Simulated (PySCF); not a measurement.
Members of one series of related molecules.

All values: CAM-B3LYP/def2-SVPD (PySCF) at GFN2-xTB geometries, gas phase, one conformer each. Core orbitals are frozen in the response; Δα² is half the sum of the squared differences of the principal polarisabilities.

Task: Rank by mean static polarisability, highest first.
A. `CCN1CCCC1` (C6H13N)
B. `c1n(CC)ccc1` (C6H9N)
C. `CCC1=CC=CS1` (C6H8S)
D. `CCOC(F)F` (C3H6F2O)
E. `CCC(C)=S` (C4H8S)
F. `CCCF` (C3H7F)

Result: C (12.72 Å³), A (11.71 Å³), B (11.20 Å³), E (10.42 Å³), D (6.75 Å³), F (5.90 Å³).

Task: Rank by HOMO–LUMO gap, lowest first.
A. `CCC(C)=S` (C4H8S)
B. `CCOC(F)F` (C3H6F2O)
C. `CCN1CCCC1` (C6H13N)
D. `CCC1=CC=CS1` (C6H8S)
E. `CCCF` (C3H7F)
F. `CC/C=N\C` (C4H9N)

Result: A (6.86 eV), D (8.52 eV), C (9.00 eV), F (9.34 eV), B (11.68 eV), E (12.16 eV).

Task: Rank by dipole moment, lowest first.
A. `[CH3:1][CH2:2][CH2:3][F:4]` with C1–C2–C3–F4 180° (1-fluoropropane)
B. `[CH3:1][CH2:2][CH2:3][C:4]#[N:5]` with C1–C2–C3–C4 -64°
C. `[CH3:1][CH2:2][O:3][CH:4]([F:5])[F:6]` with C1–C2–O3–C4 -173°, C2–O3–C4–F5 -72°
D. `[CH3:1][CH2:2][c:3]1[cH:4][cH:5][cH:6][s:7]1` with C1–C2–C3–C4 107° (2-ethylthiophene)
E. `[CH3:1][CH2:2]/[CH:3]=[N:4]\[CH3:5]` with C1–C2–C3–N4 180°
F. `[CH3:1][CH2:2][CH2:3][OH:4]` with C1–C2–C3–O4 179°, C2–C3–O4–H 57°

Result: D (0.72 D), F (1.84 D), A (2.03 D), E (2.23 D), C (3.27 D), B (4.09 D).

All values together:

```json
{"SMILES": "CCCO", "formula": "C3H8O", "μ (D)": "1.84", "HOMO (eV)": "-9.33", "LUMO (eV)": "1.29", "α (Å³)": "6.53", "Δα (Å³)": "1.24", "electrons": "34", "α per electron (Å³)": "0.192"}
{"SMILES": "CCCCl", "formula": "C3H7Cl", "μ (D)": "2.25", "HOMO (eV)": "-9.77", "LUMO (eV)": "1.16", "α (Å³)": "7.84", "Δα (Å³)": "2.73", "electrons": "42", "α per electron (Å³)": "0.187"}
{"SMILES": "CCCF", "formula": "C3H7F", "μ (D)": "2.03", "HOMO (eV)": "-10.80", "LUMO (eV)": "1.36", "α (Å³)": "5.90", "Δα (Å³)": "0.94", "electrons": "34", "α per electron (Å³)": "0.174"}
{"SMILES": "CCN1CCCC1", "formula": "C6H13N", "μ (D)": "0.58", "HOMO (eV)": "-7.54", "LUMO (eV)": "1.46", "α (Å³)": "11.71", "Δα (Å³)": "2.44", "electrons": "56", "α per electron (Å³)": "0.209"}
{"SMILES": "CCSC(F)(F)F", "formula": "C3H5F3S", "μ (D)": "2.70", "HOMO (eV)": "-8.90", "LUMO (eV)": "0.72", "α (Å³)": "9.07", "Δα (Å³)": "2.99", "electrons": "66", "α per electron (Å³)": "0.137"}
{"SMILES": "CCc1cccs1", "formula": "C6H8S", "μ (D)": "0.72", "HOMO (eV)": "-7.82", "LUMO (eV)": "0.71", "α (Å³)": "12.72", "Δα (Å³)": "5.40", "electrons": "60", "α per electron (Å³)": "0.212"}
{"SMILES": "CCOC(F)F", "formula": "C3H6F2O", "μ (D)": "3.27", "HOMO (eV)": "-10.46", "LUMO (eV)": "1.22", "α (Å³)": "6.75", "Δα (Å³)": "1.68", "electrons": "50", "α per electron (Å³)": "0.135"}
{"SMILES": "CCC(C)=S", "formula": "C4H8S", "μ (D)": "2.85", "HOMO (eV)": "-7.61", "LUMO (eV)": "-0.75", "α (Å³)": "10.42", "Δα (Å³)": "3.84", "electrons": "48", "α per electron (Å³)": "0.217"}
{"SMILES": "CC/C=N\\C", "formula": "C4H9N", "μ (D)": "2.23", "HOMO (eV)": "-8.22", "LUMO (eV)": "1.13", "α (Å³)": "8.55", "Δα (Å³)": "3.70", "electrons": "40", "α per electron (Å³)": "0.214"}
{"SMILES": "CCn1cccc1", "formula": "C6H9N", "μ (D)": "2.23", "HOMO (eV)": "-7.30", "LUMO (eV)": "1.31", "α (Å³)": "11.20", "Δα (Å³)": "4.56", "electrons": "52", "α per electron (Å³)": "0.215"}
{"SMILES": "CCCC#N", "formula": "C4H7N", "μ (D)": "4.09", "HOMO (eV)": "-10.77", "LUMO (eV)": "1.01", "α (Å³)": "7.62", "Δα (Å³)": "2.13", "electrons": "38", "α per electron (Å³)": "0.201"}
{"SMILES": "CCN([SiH3])[SiH3]", "formula": "C2H11NSi2", "μ (D)": "0.76", "HOMO (eV)": "-8.22", "LUMO (eV)": "1.06", "α (Å³)": "12.44", "Δα (Å³)": "1.92", "electrons": "58", "α per electron (Å³)": "0.214"}
```

Conformers: `[CH3:1][CH2:2][CH2:3][OH:4]` with C1–C2–C3–O4 179°, C2–C3–O4–H 57°; `[CH3:1][CH2:2][CH2:3][Cl:4]` with C1–C2–C3–Cl4 180°; `[CH3:1][CH2:2][CH2:3][F:4]` with C1–C2–C3–F4 180°; `[CH3:1][CH2:2][N:3]1[CH2:4][CH2:5][CH2:6][CH2:7]1` with C1–C2–N3–C4 -68°, C2–N3–C4–C5 -165°, N3–C4–C5–C6 20°, C4–C5–C6–C7 5°, C5–C6–C7–N3 -29°; `[CH3:1][CH2:2][S:3][C:4]([F:5])([F:6])[F:7]` with C1–C2–S3–C4 180°; `[CH3:1][CH2:2][c:3]1[cH:4][cH:5][cH:6][s:7]1` with C1–C2–C3–C4 107°; `[CH3:1][CH2:2][O:3][CH:4]([F:5])[F:6]` with C1–C2–O3–C4 -173°, C2–O3–C4–F5 -72°; `[CH3:1][CH2:2][C:3]([CH3:4])=[S:5]` with C1–C2–C3–C4 -176°; `[CH3:1][CH2:2]/[CH:3]=[N:4]\[CH3:5]` with C1–C2–C3–N4 180°; `[CH3:1][CH2:2][n:3]1[cH:4][cH:5][cH:6][cH:7]1` with C1–C2–N3–C4 -88°; `[CH3:1][CH2:2][CH2:3][C:4]#[N:5]` with C1–C2–C3–C4 -64°; `[CH3:1][CH2:2][N:3]([SiH3:4])[SiH3:5]` with C1–C2–N3–Si4 -81°.

Task: How closely does the mean polarisability follow the number of electrons in this set?

Result: The correlation coefficient is 0.74; α per electron runs from 0.135 to 0.217 Å³.

Cost: 11 timed runs behind this (TDDFT CAM-B3LYP/def2-SVPD; inputs of 11 to 20 atoms) took 11 to 56 s of wall time each (median 20 s), on one thread (processor not recorded).
